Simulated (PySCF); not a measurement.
The vertical singlet excitations below were computed for one of the candidates. Method: TDDFT PBE0/def2-SVPD, vertical, gas phase, core orbitals frozen in the response (PySCF 2.14.0, density-fitted response routines). Geometries: GFN2-xTB, one conformer each.

```tsv
state	λ (nm)	f
S1	241.7	0.0081
S2	228.3	0.071
S3	207.4	0.0028
S4	194.2	0.028
S5	184.1	0.046
S6	179.3	0.0059
```

Triplets computed (Tamm–Dancoff): 3.88, 4.68 eV.

Problem. Which structure fits?
A. `CC(=O)O[C@H]1C=COC1=O`
B. `N#Cc1cc(O)ccn1`
C. `OC(C1[C@@H](OC(=O)C)C=1)=O`

Solution. A. Its S1, at 5.13 eV, is the highest among the candidates; the nearest of the others has S1 at 4.66 eV. S1 is HOMO-1→LUMO (67%), HOMO→LUMO (24%). Löwdin shares by element: HOMO carbon 52% or more, oxygen 25% or more (atoms not listed hold the other 23%); LUMO carbon 52% or more, oxygen 18% or more (atoms not listed hold the other 30%). At the same level the other candidates give, for their lowest levels:
- `N#Cc1cc(O)ccn1`: 266 nm (f 0.000); 239 nm (f 0.012); 230 nm (f 0.003); 219 nm (f 0.186); 194 nm (f 0.000); T1 3.82 eV; HOMO -8.12, LUMO -1.96 eV
- `CC(=O)O[C@H]1C=C1C(=O)O`: 282 nm (f 0.006); 243 nm (f 0.051); 228 nm (f 0.027); 209 nm (f 0.047); 205 nm (f 0.067); T1 3.71 eV; HOMO -7.99, LUMO -2.06 eV

Conformer computed: `[CH3:1][C:2](=[O:3])[O:4][C@H:5]1[CH:6]=[CH:7][O:8][C:9]1=[O:10]`: C1–C2–O4–C5 176°, C2–O4–C5–C6 126°.

Timing: 3 timed runs behind this (TDDFT PBE0/def2-SVPD; inputs of 13 to 16 atoms) needed 43 s to 1.9 min of wall time each, on one thread of various Arm Neoverse processors. The hosts were shared with other jobs, which can slow a run.
